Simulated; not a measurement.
Relaxation of C5H12O (intended: SMILES CC(C)(C)CO; flat 2D drawing with 0.05 A of noise). Method: B3LYP (VWN5)-D3(BJ)/def2-TZVP, restricted.

Input:
```yaml
crystal:
  periodic: [false, false, false]
  atoms:
    - { symbol: C, position_ang: [0.0618, 1.5374, 0.0058] }
    - { symbol: C, position_ang: [-0.248, 0.0103, 0.0683] }
    - { symbol: C, position_ang: [-0.5274, -1.4158, -0.0314] }
    - { symbol: C, position_ang: [-1.6606, 0.2651, -0.0764] }
    - { symbol: C, position_ang: [1.2058, -0.32, 0.0127] }
    - { symbol: O, position_ang: [2.7408, -0.608, -0.0896] }
    - { symbol: H, position_ang: [1.1438, 1.4914, 0.0011] }
    - { symbol: H, position_ang: [-1.0389, 1.8449, -0.0459] }
    - { symbol: H, position_ang: [0.4606, 2.5207, 0.0523] }
    - { symbol: H, position_ang: [0.4765, -1.8007, 0.0084] }
    - { symbol: H, position_ang: [-1.7226, -1.393, 0.0218] }
    - { symbol: H, position_ang: [-0.6876, -2.5829, 0.0255] }
    - { symbol: H, position_ang: [-2.0455, -0.766, 0.0244] }
    - { symbol: H, position_ang: [-1.6282, 1.4125, 0.0308] }
    - { symbol: H, position_ang: [-2.74, 0.4924, 0.0246] }
    - { symbol: H, position_ang: [1.5988, 0.7405, -0.0447] }
    - { symbol: H, position_ang: [1.2118, -1.5012, -0.0179] }
    - { symbol: H, position_ang: [3.3988, 0.0725, 0.0303] }
basis:
  gaussian: { orbitals: def2-TZVP }
hamiltonian:
  xc: b3lyp5
  dispersion: d3bj
magnetization:
  spin_polarized: false
relax:
  f_tol: 0.004
  max_steps: 150
  escape_saddle: false
```

Output:

```
[...]
integrals: 0.20 GiB planned
1579 factors; their error is unknown
mean field: 1.74 GiB planned
mean field -7425.65226690 eV, -272.8876875209 hartree, gradient 1.5e-5 eV, S^2 0.000000; 0 other end points of the search recorded, 0 dependent functions left out
the calculation of the forces begins
reference -7425.65259404 eV, -272.8876995427 hartree; 25, 25 occupied and 233, 233 virtual orbitals, 1579 factors
relax step  74: F+E_penalty+E_count = -7426.22396173 eV  Δ(F+E_penalty+E_count) = -9.363e-4 eV  max|allowed force component| = 7.894e-2 eV/Å  Δτ_max = 0.0571 Å  (30 SCF iters, accepted)
these checks for a lower state are left out or cut short: starts, cluster_reference, orbital_swaps, neighbouring_geometries, increment
integrals: 0.20 GiB planned
1579 factors; their error is unknown
mean field: 1.74 GiB planned
mean field -7425.65206285 eV, -272.8876800222 hartree, gradient 1.5e-5 eV, S^2 0.000000; 0 other end points of the search recorded, 0 dependent functions left out
the calculation of the forces begins
reference -7425.65238978 eV, -272.8876920363 hartree; 25, 25 occupied and 233, 233 virtual orbitals, 1579 factors
relax step  75: F+E_penalty+E_count = -7426.22475152 eV  Δ(F+E_penalty+E_count) = -7.898e-4 eV  max|allowed force component| = 3.359e-2 eV/Å  Δτ_max = 0.0662 Å  (30 SCF iters, accepted)
these checks for a lower state are left out or cut short: starts, cluster_reference, orbital_swaps, neighbouring_geometries, increment
integrals: 0.20 GiB planned
1579 factors; their error is unknown
mean field: 1.74 GiB planned
mean field -7425.65367578 eV, -272.8877392960 hartree, gradient 1.5e-5 eV, S^2 0.000000; 0 other end points of the search recorded, 0 dependent functions left out
the calculation of the forces begins
reference -7425.65400286 eV, -272.8877513162 hartree; 25, 25 occupied and 233, 233 virtual orbitals, 1579 factors
relax step  76: F+E_penalty+E_count = -7426.22514365 eV  Δ(F+E_penalty+E_count) = -3.921e-4 eV  max|allowed force component| = 5.655e-2 eV/Å  Δτ_max = 0.0866 Å  (30 SCF iters, accepted)
these checks for a lower state are left out or cut short: starts, cluster_reference, orbital_swaps, neighbouring_geometries, increment
integrals: 0.20 GiB planned
1579 factors; their error is unknown
mean field: 1.74 GiB planned
mean field -7425.65279964 eV, -272.8877070984 hartree, gradient 1.5e-5 eV, S^2 0.000000; 0 other end points of the search recorded, 0 dependent functions left out
the calculation of the forces begins
reference -7425.65312651 eV, -272.8877191108 hartree; 25, 25 occupied and 233, 233 virtual orbitals, 1579 factors
relax step  77: F+E_penalty+E_count = -7426.22549775 eV  Δ(F+E_penalty+E_count) = -3.541e-4 eV  max|allowed force component| = 3.618e-2 eV/Å  Δτ_max = 0.0345 Å  (31 SCF iters, accepted)
these checks for a lower state are left out or cut short: starts, cluster_reference, orbital_swaps, neighbouring_geometries, increment
integrals: 0.20 GiB planned
1579 factors; their error is unknown
mean field: 1.74 GiB planned
mean field evaluation 576: about -7425.6527 eV, gradient 4.2e-4 eV
mean field -7425.65273743 eV, -272.8877048124 hartree, gradient 1.5e-5 eV, S^2 0.000000; 0 other end points of the search recorded, 0 dependent functions left out
the calculation of the forces begins
reference -7425.65306440 eV, -272.8877168283 hartree; 25, 25 occupied and 233, 233 virtual orbitals, 1579 factors
relax step  78: F+E_penalty+E_count = -7426.22566342 eV  Δ(F+E_penalty+E_count) = -1.657e-4 eV  max|allowed force component| = 2.195e-2 eV/Å  Δτ_max = 0.0229 Å  (31 SCF iters, accepted)
these checks for a lower state are left out or cut short: starts, cluster_reference, orbital_swaps, neighbouring_geometries, increment
integrals: 0.20 GiB planned
1579 factors; their error is unknown
mean field: 1.74 GiB planned
mean field -7425.65291448 eV, -272.8877113189 hartree, gradient 1.5e-5 eV, S^2 0.000000; 0 other end points of the search recorded, 0 dependent functions left out
the calculation of the forces begins
reference -7425.65324169 eV, -272.8877233437 hartree; 25, 25 occupied and 233, 233 virtual orbitals, 1579 factors
relax step  79: F+E_penalty+E_count = -7426.22579101 eV  Δ(F+E_penalty+E_count) = -1.276e-4 eV  max|allowed force component| = 7.572e-3 eV/Å  Δτ_max = 0.0351 Å  (31 SCF iters, accepted)
these checks for a lower state are left out or cut short: starts, cluster_reference, orbital_swaps, neighbouring_geometries, increment
integrals: 0.20 GiB planned
1579 factors; their error is unknown
mean field: 1.74 GiB planned
mean field -7425.65283885 eV, -272.8877085395 hartree, gradient 1.5e-5 eV, S^2 0.000000; 0 other end points of the search recorded, 0 dependent functions left out
the calculation of the forces begins
reference -7425.65316622 eV, -272.8877205702 hartree; 25, 25 occupied and 233, 233 virtual orbitals, 1579 factors
relax step  80: F+E_penalty+E_count = -7426.22582562 eV  Δ(F+E_penalty+E_count) = -3.460e-5 eV  max|allowed force component| = 1.450e-2 eV/Å  Δτ_max = 0.0318 Å  (31 SCF iters, accepted)
these checks for a lower state are left out or cut short: starts, cluster_reference, orbital_swaps, neighbouring_geometries, increment
integrals: 0.20 GiB planned
1579 factors; their error is unknown
mean field: 1.74 GiB planned
mean field -7425.65289887 eV, -272.8877107451 hartree, gradient 1.5e-5 eV, S^2 0.000000; 0 other end points of the search recorded, 0 dependent functions left out
the calculation of the forces begins
reference -7425.65322625 eV, -272.8877227761 hartree; 25, 25 occupied and 233, 233 virtual orbitals, 1579 factors
relax step  81: F+E_penalty+E_count = -7426.22583589 eV  Δ(F+E_penalty+E_count) = -1.027e-5 eV  max|allowed force component| = 5.037e-3 eV/Å  Δτ_max = 0.0026 Å  (33 SCF iters, accepted)
these checks for a lower state are left out or cut short: starts, cluster_reference, orbital_swaps, neighbouring_geometries, increment
integrals: 0.20 GiB planned
1579 factors; their error is unknown
mean field: 1.74 GiB planned
mean field -7425.65283248 eV, -272.8877083054 hartree, gradient 1.5e-5 eV, S^2 0.000000; 0 other end points of the search recorded, 0 dependent functions left out
the calculation of the forces begins
reference -7425.65315984 eV, -272.8877203358 hartree; 25, 25 occupied and 233, 233 virtual orbitals, 1579 factors
relax step  82: F+E_penalty+E_count = -7426.22583937 eV  Δ(F+E_penalty+E_count) = -3.477e-6 eV  max|allowed force component| = 1.356e-3 eV/Å  Δτ_max = 0.0015 Å  (33 SCF iters, accepted)
integrals: 0.20 GiB planned
1579 factors; their error is unknown
mean field: 1.74 GiB planned
mean field evaluation 608: about -7425.6767 eV, gradient 6.2e-1 eV
mean field -7425.65283248 eV, -272.8877083054 hartree, gradient 1.5e-5 eV, S^2 0.000000; 1 other end points of the search recorded, 0 dependent functions left out
the calculation of the forces begins
reference -7425.65315984 eV, -272.8877203358 hartree; 25, 25 occupied and 233, 233 virtual orbitals, 1579 factors
Total energy: -7426.22616673 eV, -272.9087779505 hartree
Atom 0 at    -0.529937     1.652180     1.304826 Å, force    -0.000302    -0.000580    -0.000517 eV/Å
Atom 1 at    -0.919591     0.346577     0.673799 Å, force     0.001278     0.000201     0.000430 eV/Å
Atom 2 at    -0.799533    -0.816827     1.314526 Å, force    -0.000236     0.000405     0.000138 eV/Å
Atom 3 at    -1.433356     0.434494    -0.734277 Å, force    -0.000349     0.000068    -0.000084 eV/Å
Atom 4 at     1.967451    -1.246840    -1.429565 Å, force     0.000047     0.001242     0.000586 eV/Å
Atom 5 at     2.027044    -0.249498    -0.423858 Å, force    -0.000631    -0.001356    -0.000279 eV/Å
Atom 6 at     0.262116     2.133930     0.724007 Å, force    -0.000044     0.000125    -0.000134 eV/Å
Atom 7 at    -1.378963     2.342179     1.316832 Å, force    -0.000180    -0.000074     0.000217 eV/Å
Atom 8 at    -0.177009     1.519983     2.327300 Å, force     0.000092     0.000100     0.000095 eV/Å
Atom 9 at     2.078853    -2.256588    -1.017517 Å, force     0.000424    -0.001326     0.000645 eV/Å
Atom 10 at    -1.084031    -1.752115     0.847204 Å, force    -0.000107     0.000007    -0.000144 eV/Å
Atom 11 at    -0.429134    -0.868008     2.331368 Å, force    -0.000222    -0.000075     0.000131 eV/Å
Atom 12 at    -1.698270    -0.544931    -1.132217 Å, force    -0.000071    -0.000117    -0.000041 eV/Å
Atom 13 at    -0.678989     0.883900    -1.386588 Å, force     0.000137     0.000095     0.000047 eV/Å
Atom 14 at    -2.316969     1.077929    -0.781703 Å, force    -0.000043    -0.000070    -0.000101 eV/Å
Atom 15 at     1.031104    -1.204068    -1.998993 Å, force    -0.000896     0.000334    -0.000420 eV/Å
Atom 16 at     2.794186    -1.064045    -2.115897 Å, force     0.000761     0.000428    -0.000652 eV/Å
Atom 17 at     1.284928    -0.388153     0.180852 Å, force     0.000343     0.000595     0.000082 eV/Å
Dipole moment:    -0.335936    -0.078419    -0.036494 e Å
```

Vibrations at the relaxed geometry, end of the output:

```
Atom 11 at    -0.429134    -0.868008     2.331367 Å, force    -0.000153    -0.000038     0.000045 eV/Å
Atom 12 at    -1.698270    -0.544931    -1.132217 Å, force     0.000192    -0.000119    -0.000300 eV/Å
Atom 13 at    -0.678989     0.883900    -1.386588 Å, force     0.000173     0.000131     0.000281 eV/Å
Atom 14 at    -2.316969     1.077929    -0.781703 Å, force    -0.000052     0.000035    -0.000288 eV/Å
Atom 15 at     1.031103    -1.204068    -1.998993 Å, force    -0.000838     0.000397    -0.000245 eV/Å
Atom 16 at     2.794186    -1.064045    -2.115897 Å, force     0.000732     0.000453    -0.000671 eV/Å
Atom 17 at     1.284928    -0.388153     0.180852 Å, force     0.000318     0.000343    -0.000122 eV/Å
Dipole moment:    -0.335948    -0.078391    -0.036483 e Å
Vibrations: 34.88 49.79 65.45 78.34 104.35 135.90 174.11 217.50 385.00 440.40 452.85 508.17 717.03 819.12 928.87 964.15 990.55 1022.35 1055.99 1089.32 1101.88 1111.37 1173.66 1302.51 1403.49 1410.76 1416.11 1443.50 1469.89 1477.93 1483.40 1489.92 1495.51 1503.01 1510.49 1706.86 2984.02 3017.96 3023.21 3025.28 3063.95 3067.17 3100.08 3108.01 3110.56 3132.52 3212.09 3713.18 cm⁻¹, zero-point energy 4.357574 eV
```

Outcome: it ends as a complex of C4H8 + CH4O (closest contact C2···H18 2.4 Å), SMILES C=C(C)C.CO; minimum of the loosely bound pieces. Distances between the pieces and their soft modes are only loosely converged. Another start of this set ends 17.1 kcal/mol lower at this level (the intended structure, SMILES CC(C)(C)CO; C1). Bonds are judged by distance (1.2 times the sum of covalent radii, 1.32 for bridging hydrogen, 1.5 where pieces are held stiffly; atoms across a flat four-ring of two O, N, S or halogen bridges, and doubly bridged s-block atoms, are not joined). Atom labels in these lines count from 1, the log counts from 0.
